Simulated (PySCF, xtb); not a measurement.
Ga(H)2(OH)(AsH3) (AsGaH6O), SMILES [AsH3].[OH][GaH2] (of its parts, which are bonded in the computed structure), neutral, multiplicity 1.

GFN2-xTB in xtb 6.7.1 at its own geometry gives an orbital gap of 5.42 eV and a dipole moment of 1.80 D.

Geometry: PBE0-D3(BJ)/def2-SVP. The structure was generated by enumeration; whether it is a known compound was not checked.

### Question
What does HF/def2-TZVP (PySCF) give? (Estimate from the structure and the level; the computed values follow.)

### Answer
gap 13.57 eV (levels -10.90 and 2.67 eV), dipole 3.33 D.
